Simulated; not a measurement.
The numbers below are computed, except where a source is named.
Se III, 32 electrons, occupied as [Ar] 3d10 4s2 4p2.

Level of theory: scalar-relativistic Kohn-Sham, PBE, spin-polarised, spherical densities, finite nucleus; open shells are filled with parallel spins first; Fermi nuclear charge, rms radius 4.14 fm (a radial shooting solver on a logarithmic mesh with Libxc functionals).

Energy parts (hartree):
| part | energy |
|---|---|
| total | -2428.84048 |
| kinetic | 2478.49875 |
| electron-nucleus | -5829.36179 |
| Hartree | 1009.23502 |
| exchange-correlation | -87.21245 |

Orbitals (lengths in bohr, moments of r in powers of bohr):
orbital  occ.  eigenvalue (hartree)      <r>
1s up       1             -460.3956  0.04408
1s down     1             -460.3909  0.04408
2s up       1             -59.90002   0.1959
2s down     1             -59.89776   0.1959
2p up       3             -52.78885   0.1711
2p down     3             -52.78458   0.1711
3s up       1              -8.68056   0.5740
3s down     1              -8.67429   0.5738
3p up       3              -6.45636   0.5895
3p down     3              -6.44914   0.5891
3d up       5              -2.78627   0.6299
3d down     5              -2.77598   0.6269
4s up       1              -1.41613    1.692
4s down     1              -1.33495    1.688
4p up       2              -0.96902    1.977
4p down     0              -0.88648    1.997
4d up       0              -0.41783    3.062
5s up       0              -0.42985    4.070

The highest occupied level is 4p up at -26.369 eV. Spin moment in Bohr magnetons: 2. The electron density at the nucleus is 4.029e+04 e/bohr^3 (large components only). For comparison, the ionisation energy in NIST's Atomic Spectra Database is 31.70 eV (measured). In exact Kohn-Sham theory the highest level is minus the ionisation energy, but local and semilocal functionals leave it too shallow, through self-interaction and a potential that decays too fast; potentials with the right tail come closer.

The calculation behind this took 0.18 s on one thread (processor not recorded).
